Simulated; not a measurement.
Isolated molecules relaxed with PBE0-D4/def2-TZVP; ΔE leaves out vibrations. CBS: MP2 limit from def2 TZ/QZ plus the TZ coupled-cluster correction, frozen cores. Functionals use def2-TZVPP. Elements past krypton have def2 core potentials. For Sb, Te outer-core shells are correlated without core-valence functions, which leaves a few kJ/mol of doubt a bond. One conformer a species, not always the lowest.

Reaction (substitution at a C–Te bond): `NC[TeH]` + `[OH][SbH2]` → `NC[O][SbH2]` + H₂Te

CCSD(T)/CBS gives +3.3 kcal/mol.

Another level gave +1.8 kcal/mol. Which?
A. revPBE/def2-TZVPP
B. PBE0/def2-TZVPP
C. LDA (SPW92)/def2-TZVPP
D. BHLYP-D4/def2-TZVPP

B. PBE0 1.8, BHLYP-D4 0.6, LDA (SPW92) -1.6, revPBE 3.4 kcal/mol.

Largest T1 diagnostic among the species: 0.014.

In def2-TZVPP, CCSD(T) changes the Hartree–Fock value by +1.2 kcal/mol (the triples alone add +0.1 kcal/mol) and MP2 changes it by +3.0 kcal/mol. Leaving LDA and LC-ωPBE aside and taking each functional with its dispersion term where it has one, the values, not all of them listed here, spread over 2.6 kcal/mol, from B97M-V to B2PLYP. LDA lies −3.7 kcal/mol from PBE without D4. At CCSD(T), def2-SVP lies −9.1 kcal/mol from the extrapolated value and def2-TZVPP −1.8 kcal/mol.

CCSD(T)/CBS has its own doubt, a few kJ/mol and more with outer-core shells, so smaller differences from it don't rank the levels.

Wall-clock times of runs on species here (3 to 10 atoms): BHLYP-D4/def2-TZVPP single point (4 runs), 0.3 to 3.4 s each; CCSD(T)/def2-SVP single point (4 runs), 0.25 to 5.5 s each; PBE0-D4/def2-TZVP relaxation (4 runs), 1.4 to 34 s each; PBE0-D4/def2-TZVP vibrational analysis (4 runs), 1.5 s to 1.8 min each. They ran on 2 to 4 threads of Arm Neoverse V1 (where recorded). Some hosts were shared, so the times are rough. The program was a development build.
